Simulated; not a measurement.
Coulomb parameter of the 5d shell of the tungsten ion W3+ in the model configuration [Xe] 4f14 5d2 6s1, as a second difference U = [E(n + 0.5) + E(n - 0.5) - 2 E(n)] / (0.5)^2 with all orbitals relaxed. "Bare": the charge of the atom changes with n. "Screened": the 6s shell takes up the change at fixed total charge, which measures U(5d,5d) + U(6s,6s) - 2 U(5d,6s). Calculated with a radial shooting solver on a logarithmic mesh with Libxc functionals: Dirac Kohn-Sham, PBE, spin-unpolarised, spherical densities, point nucleus; open shells are shared between the two j in proportion to 2j + 1. Estimate both.

Answer. U(bare) = 12.120 eV, U(screened by 6s) = 0.983 eV.

Timing: 5 timed runs behind this took 0.16 s of wall time each, on one thread (processor not recorded).
